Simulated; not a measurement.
Kinetic energies: the exact non-interacting value of the Kohn-Sham orbitals and orbital-free approximations, in hartree. Species: Be [He] 2s2; He [He]; Mg+ [Ne] 3s1. All-electron calculation, non-relativistic Kohn-Sham, PBE, spin-polarised, spherical densities, point nucleus. Program: a radial shooting solver on a logarithmic mesh with Libxc functionals. Every spin shell is full or empty, so the densities are truly spherical. Functionals are evaluated on that one density, not self-consistently.

| functional | Be | He | Mg+ |
|---|---|---|---|
| exact | 14.5583 | 2.85595 | 199.333 |
| Thomas-Fermi | 13.071 | 2.5348 | 183.54 |
| von Weizsacker | 13.618 | 2.8559 | 132.37 |
| TF + vW | 26.690 | 5.3907 | 315.91 |
| TF + vW/9 | 14.584 | 2.8521 | 198.25 |
| TF + vW/5 | 15.795 | 3.1060 | 210.01 |
| LC94 | 14.578 | 2.8432 | 199.49 |
| APBEK | 14.579 | 2.8415 | 199.76 |
| revAPBEK | 14.699 | 2.8667 | 200.61 |
| Perdew 92 | 14.587 | 2.8527 | 198.28 |
| Thakkar | 14.613 | 2.8523 | 199.27 |
| Pearson | 13.953 | 2.7157 | 195.36 |
| LKT | 22.473 | 4.5364 | 267.60 |
| PG1 | 21.392 | 4.3170 | 255.16 |
| DePristo-Kress | 14.363 | 2.8442 | 199.21 |
| Ernzerhof | 14.891 | 2.9439 | 199.84 |

Run times: 3 timed runs behind this needed 0.13 to 0.2 s of wall time each, on one thread (processor not recorded).
